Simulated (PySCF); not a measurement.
Geometry:
```tsv
atom	x (Å)	y (Å)	z (Å)
F1	3.438	-0.286	1.863
C2	3.348	0.160	0.599
F3	3.293	1.502	0.659
F4	4.494	-0.162	-0.018
Si5	1.778	-0.564	-0.276
Si6	-0.112	0.197	0.884
C7	-1.667	-0.497	0.118
C8	-2.241	0.137	-1.127
C9	-2.963	0.277	0.173
H10	1.812	-0.083	-1.689
H11	1.927	-2.049	-0.252
H12	-0.143	1.690	0.775
H13	0.031	-0.181	2.324
H14	-1.769	-1.587	0.180
H15	-2.662	-0.528	-1.886
H16	-1.743	1.021	-1.539
H17	-3.885	-0.291	0.317
H18	-2.964	1.257	0.661
```

Geometry: PBE0-D3(BJ)/def2-SVP; GIAO shifts from PySCF, gas phase, non-relativistic, averaged over equivalent atoms.

At B97-2/pcSseg-1 (212 basis functions, 27 s wall time on 1 thread of an Arm Neoverse V2, shared host):
```csv
atoms,δ (ppm)
F1/F3/F4,-64.3
C2,134.5
C8/C9,5.9
C7,-10.2
Si6,-53.2
Si5,-63.3
H10/H11,4.02
H12/H13,3.83
H15/H17,0.75
H16/H18,0.31
H14,-0.51
```

References, each an isolated molecule treated in the same way: ¹⁹F (σ = 178.12 ppm) vs CFCl3; ¹³C (σ = 183.69 ppm), ²⁹Si (σ = 357.41 ppm), ¹H (σ = 31.38 ppm) against TMS.

Estimate the result of repeating the calculation with PBE0/pcSseg-1.

## Answers


```tsv
atoms	δ at PBE0/pcSseg-1	change
F1/F3/F4	-62.6	+1.7
C2	136.2	+1.7
C8/C9	5.8	-0.1
C7	-10.5	-0.3
Si6	-55.4	-2.2
Si5	-66.0	-2.7
H10/H11	4.11	+0.09
H12/H13	3.92	+0.09
H15/H17	0.77	+0.02
H16/H18	0.31	+0.00
H14	-0.50	+0.01
```

Shifts are taken against calculated references (same method and geometry level): ¹⁹F (177.25 ppm) against CFCl3; ¹³C (184.41 ppm), ²⁹Si (351.99 ppm), ¹H (31.27 ppm) vs TMS.

The largest change is at Si5 (silicon bonded to C, Si, 2 H). Cost: 212 basis functions, 29 s wall time on 1 thread of an Arm Neoverse V2, shared host. The order of the carbon signals is the same at both levels.

Unscaled 19F shifts against computed CFCl3 carry errors that often reach 10 to 50 ppm.
